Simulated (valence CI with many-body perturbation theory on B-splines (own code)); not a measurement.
Level structure of Ds⁹⁵⁺

Level of theory: relativistic CI+MBPT: five valence electrons over a frozen Dirac-Fock core [Ne], radial functions for each j: 11 s, 11 p, 10 d, 8 f, 5 g, 2 h, with the one-electron correlation potential Σ1, the two-electron term Σ2, the three-electron term Σ3, Breit, model QED; selected CI, second order for the rest, scaled by the run's own slope (own B-spline code, finite nucleus).

The last digits are not significant, and no measured levels were compared; by estimate large intervals hold to a few tenths of a per cent, small ones and those within an open d or f shell to about a per cent. Among the levels kept, up to 3900 cm⁻¹ of a level comes from second order outside the variational space, and about a tenth of that is noise between levels of different J, which matters for small intervals.

Levels 136 to 180 of 182, with energies above the lowest level, (3s^2 3p1/2^2 3p3/2) J=3/2. "Leading %" is the weight of the configuration and term that name the level; weights of strongly mixed levels are sums over their largest components and can fall short. In the jj column 3d3/2^4 stands for four electrons in 3d with j = 3/2. Lifetimes count E1, E2, E3, M1 and M2 decay at the calculated energies, and are blank where another channel may lead or the interval is too uncertain; long ones can be off by a factor of two.

```
No.  Configuration  Term     J  E (× 10³ cm⁻¹)  Leading %   Second component  Lifetime      g                     Leading jj
136         3s²3d³    ²D   3/2           52897         13     10 % 3s²3d³ ⁴F   3.87 fs  0.966  3s 3p1/2 3p3/2 3d3/2^2 (54 %)
137        3s3p³3d   ⁴G°  11/2           52908         97                      49.7 fs  1.236  3s 3p1/2 3p3/2^2 3d5/2 (97 %)
138        3s3p³3d   ⁴F°   9/2           52934         60   29 % 3s3p³3d ²G°   39.9 fs  1.231  3s 3p1/2 3p3/2^2 3d5/2 (96 %)
139        3s3p³3d   ⁴D°   1/2           52950         40   21 % 3s3p³3d ²P°   30.6 fs  0.958  3s 3p1/2 3p3/2^2 3d5/2 (89 %)
140       3s3p²3d²    ²P   1/2           52992         38   21 % 3s3p²3d² ⁴D   3.48 fs  1.145  3s 3p1/2 3p3/2 3d3/2^2 (99 %)
141        3s3p³3d   ⁴D°   5/2           53119         34   25 % 3s3p³3d ⁴P°   30.9 fs  1.338  3s 3p1/2 3p3/2^2 3d5/2 (91 %)
142       3s3p²3d²    ²F   5/2           53176         29   18 % 3s3p²3d² ⁴G   2.49 fs  0.964  3s 3p1/2 3p3/2 3d3/2^2 (88 %)
143        3s3p³3d   ⁴D°   3/2           53210         35   22 % 3s3p³3d ²D°   23.9 fs  1.204  3s 3p1/2 3p3/2^2 3d5/2 (96 %)
144       3s3p²3d²    ²D   3/2           53212         15   12 % 3s3p²3d² ⁴F   2.95 fs  0.902  3s 3p1/2 3p3/2 3d3/2^2 (81 %)
145        3s3p³3d   ²F°   7/2           53219         46   14 % 3s3p³3d ⁴D°   27.2 fs  1.116  3s 3p1/2 3p3/2^2 3d5/2 (81 %)
146        3s3p³3d   ²S°   1/2           53219         43   32 % 3s3p³3d ²P°   27.2 fs  1.447  3s 3p1/2 3p3/2^2 3d5/2 (95 %)
147        3s3p³3d   ⁴D°   5/2           53222         29   18 % 3s3p³3d ⁴P°   23.5 fs  1.298  3s 3p1/2 3p3/2^2 3d5/2 (86 %)
148       3s3p²3d²    ²P   1/2           53253         31   22 % 3s3p²3d² ⁴D   2.69 fs  1.074  3s 3p1/2 3p3/2 3d3/2^2 (90 %)
149        3s3p³3d   ²G°   9/2           53303         41  17 % 3s²3p3d² ⁴G°   18.4 fs  1.126  3s 3p1/2 3p3/2^2 3d5/2 (59 %)
150        3s3p³3d   ²P°   3/2           53304         46   16 % 3s3p³3d ⁴S°   23.4 fs  1.325  3s 3p1/2 3p3/2^2 3d5/2 (81 %)
151        3s3p³3d   ⁴D°   7/2           53331         18   12 % 3s3p³3d ²G°   19.0 fs  1.209  3s 3p1/2 3p3/2^2 3d5/2 (73 %)
152        3s3p³3d   ⁴D°   5/2           53367         25   12 % 3s3p³3d ²D°   14.7 fs  1.177  3s 3p1/2 3p3/2^2 3d5/2 (72 %)
153        3s3p³3d   ²D°   5/2           53506         40   22 % 3s3p³3d ⁴P°   30.1 fs  1.194  3s 3p1/2 3p3/2^2 3d5/2 (93 %)
154        3s3p³3d   ⁴D°   7/2           53541         36   22 % 3s3p³3d ²F°   7.16 fs  1.195  3s 3p1/2 3p3/2^2 3d5/2 (90 %)
155        3s3p³3d   ²F°   7/2           53565         40   21 % 3s3p³3d ⁴F°   12.1 fs  1.195  3s 3p1/2 3p3/2^2 3d5/2 (90 %)
156        3s3p³3d   ²P°   3/2           53568         22   13 % 3s3p³3d ²D°   28.9 fs  1.090  3s 3p1/2 3p3/2^2 3d5/2 (75 %)
157        3s3p³3d   ²D°   5/2           53607         30   24 % 3s3p³3d ²F°   16.1 fs  1.067  3s 3p1/2 3p3/2^2 3d5/2 (82 %)
158        3s3p³3d   ²S°   1/2           53648         20   19 % 3s3p³3d ⁴D°   19.1 fs  1.204  3s 3p1/2 3p3/2^2 3d5/2 (66 %)
159        3s3p³3d   ²P°   3/2           53748         22   20 % 3s3p³3d ²D°   11.5 fs  1.126  3s 3p1/2 3p3/2^2 3d5/2 (82 %)
160        3s3p³3d   ²D°   3/2           53810         22   10 % 3s3p³3d ²P°   8.16 fs  1.188  3s 3p1/2 3p3/2^2 3d5/2 (78 %)
161        3s3p³3d   ⁴D°   5/2           53813         13   12 % 3s3p³3d ²D°   7.29 fs  1.131  3s 3p1/2 3p3/2^2 3d5/2 (73 %)
162         3s²3d³    ²D   3/2           53814         26     21 % 3s²3d³ ⁴F   1.91 fs  0.810            3s^2 3d3/2^3 (59 %)
163       3s²3p3d²   ⁴G°   9/2           53839         45   22 % 3s3p³3d ²G°   4.86 fs  1.129  3s^2 3p3/2 3d3/2 3d5/2 (68 %)
164       3s²3p3d²   ²H°  11/2           53847         74  23 % 3s²3p3d² ⁴G°   9.71 fs  1.106  3s^2 3p3/2 3d3/2 3d5/2 (97 %)
165       3s²3p3d²   ⁴F°   7/2           53958         26   18 % 3s3p³3d ²F°   3.77 fs  1.190  3s^2 3p3/2 3d3/2 3d5/2 (61 %)
166       3s²3p3d²   ²G°   7/2           53983         39  20 % 3s²3p3d² ⁴D°   7.75 fs  1.077  3s^2 3p3/2 3d3/2 3d5/2 (92 %)
167       3s²3p3d²   ⁴D°   5/2           54024         25  17 % 3s²3p3d² ²F°   6.64 fs  1.061  3s^2 3p3/2 3d3/2 3d5/2 (73 %)
168       3s²3p3d²   ⁴P°   5/2           54032         41  18 % 3s²3p3d² ⁴D°   4.49 fs  1.374  3s^2 3p3/2 3d3/2 3d5/2 (76 %)
169       3s²3p3d²   ⁴D°   3/2           54081         21  19 % 3s²3p3d² ²D°   4.56 fs  1.079  3s^2 3p3/2 3d3/2 3d5/2 (67 %)
170       3s²3p3d²   ²S°   1/2           54163         21   20 % 3s3p³3d ²S°   3.75 fs  1.502  3s^2 3p3/2 3d3/2 3d5/2 (59 %)
171       3s²3p3d²   ²G°   7/2           54244         31  16 % 3s²3p3d² ²F°   4.60 fs  1.089  3s^2 3p3/2 3d3/2 3d5/2 (76 %)
172       3s²3p3d²   ²G°   9/2           54264         58  16 % 3s²3p3d² ²H°   5.48 fs  1.066  3s^2 3p3/2 3d3/2 3d5/2 (84 %)
173       3s²3p3d²   ⁴D°   5/2           54326         30  18 % 3s²3p3d² ²D°   4.37 fs  1.163  3s^2 3p3/2 3d3/2 3d5/2 (70 %)
174       3s²3p3d²   ²D°   3/2           54356         47  10 % 3s²3p3d² ⁴D°   6.01 fs  0.966  3s^2 3p3/2 3d3/2 3d5/2 (86 %)
175       3s²3p3d²   ⁴S°   3/2           54431         23   13 % 3s3p³3d ²P°   3.59 fs  1.312  3s^2 3p3/2 3d3/2 3d5/2 (62 %)
176       3s²3p3d²   ²P°   1/2           54442         68  20 % 3s²3p3d² ⁴D°   7.33 fs  0.617  3s^2 3p3/2 3d3/2 3d5/2 (93 %)
177       3s²3p3d²   ²F°   5/2           54478         63  12 % 3s²3p3d² ²D°   4.86 fs  0.910  3s^2 3p3/2 3d3/2 3d5/2 (78 %)
178        3s3p3d³   ⁴F°   3/2           54906         10     9 % 3p³3d² ⁴F°    146 fs  0.794   3p1/2^2 3p3/2 3d3/2^2 (62 %)
179         3p³3d²   ⁴F°   5/2           55178         12    10 % 3p³3d² ⁴G°   24.7 fs  0.957   3p1/2^2 3p3/2 3d3/2^2 (80 %)
180         3p³3d²   ⁴D°   1/2           55197         42    21 % 3p³3d² ²P°   21.9 fs  0.241   3p1/2^2 3p3/2 3d3/2^2 (88 %)
```

Where two levels of one J and parity lie close, their mixing, g and order are uncertain.

The run behind this took 2.6 min (wall time) on one thread of Arm Neoverse V2. The host was shared, so the time is rough.
